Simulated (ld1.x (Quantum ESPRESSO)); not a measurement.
Logarithmic derivatives: gadolinium, PAW

ld1.x (Quantum ESPRESSO) 7.5 input, shortened:

```
&input
   title='Gd', zed=64., rel=1, dft='PBE', iswitch=3,
   config='[Xe] 4f7 5d1 6s0.5 6p0'
 /
 &inputp
   pseudotype=3, lpaw=.true., tm=.true., lloc=-1, rcloc=2.40,
   nlcc=.true., new_core_ps=.true.,
   which_augfun='BESSEL', rmatch_augfun=0.65
 /
8
5S  1  0   2.00   0.00  1.90  2.50  0.0
6S  2  0   0.50   0.00  1.90  2.50  0.0
5P  2  1   6.00   0.00  2.00  2.45  0.0
6P  3  1   0.00   0.00  2.00  2.45  0.0
5D  3  2   1.00   0.00  3.15  3.65  0.0
5D  3  2   0.00   3.30  3.15  3.65  0.0
4F  4  3   7.00   0.00  0.75  0.80  0.0
4F  4  3   0.00   3.00  0.75  0.80  0.0
 &test
   configts(1)='4f7 5s2 5p6 5d1 6s0.5 6p0'
 /
```

The phase is arctan(r·u′/u) with u = r·R(r), unwrapped; energies in Ry, scanned from -6 to 5 Ry. A pole is an energy at which the radial function vanishes at the test radius. The pseudo phase is shifted by a multiple of π to meet the all-electron one at the reference energy, and phase errors are pseudo minus all-electron; the curves can meet again beyond the range given. Levels narrower than the energy grid can be missing from the lists of poles.

```tsv
channel	radius (bohr)	reference energy (Ry)	poles, all-electron	poles, pseudo	unbroken range about the reference energy with phases within 0.05 rad	phase error 1 Ry above the reference energy (rad)
s	3.94	-0.89	-0.21, 3.70	-0.21, 3.81	below 1.4	+0.000
p	3.94	-0.60	-2.72, 0.55, 4.70	-2.72, 0.36, 3.39	-0.6 to 0.5	-0.045
d	3.94	-0.86	-0.69, 1.99	-0.69, 2.05	below 0.0	+0.088
f	3.94	-1.37	1.14, 4.23	1.14, 4.23	the whole range	+0.000
```

The ghost test of this file was not conclusive. Its overlap operator is not positive definite in a basis up to 400 Ry (lowest eigenvalue p -7.67), so the file is unfit for use: the generalised eigenproblem breaks down once the basis is large enough, and its test numbers describe a broken file.

Phases in the f channel:

| E (Ry) | all-electron | pseudo |
| --- | --- | --- |
| -6.00 | 1.465 | 1.465 |
| -5.48 | 1.460 | 1.460 |
| -4.96 | 1.454 | 1.454 |
| -4.44 | 1.447 | 1.447 |
| -3.92 | 1.439 | 1.439 |
| -3.40 | 1.429 | 1.429 |
| -2.88 | 1.416 | 1.416 |
| -2.36 | 1.398 | 1.398 |
| -1.84 | 1.372 | 1.372 |
| -1.32 | 1.356 | 1.356 |
| -0.80 | 1.263 | 1.263 |
| -0.28 | 1.051 | 1.052 |
| 0.24 | -0.455 | -0.449 |
| 0.76 | -1.423 | -1.422 |
| 1.28 | -1.608 | -1.608 |
| 1.80 | -1.757 | -1.756 |
| 2.32 | -2.291 | -2.288 |
| 2.84 | -4.333 | -4.333 |
| 3.36 | -4.591 | -4.591 |
| 3.88 | -4.676 | -4.675 |
| 4.40 | -4.729 | -4.728 |
| 4.92 | -4.780 | -4.778 |

The calculation behind this took 1.4 s (wall time) on one thread (processor not recorded).
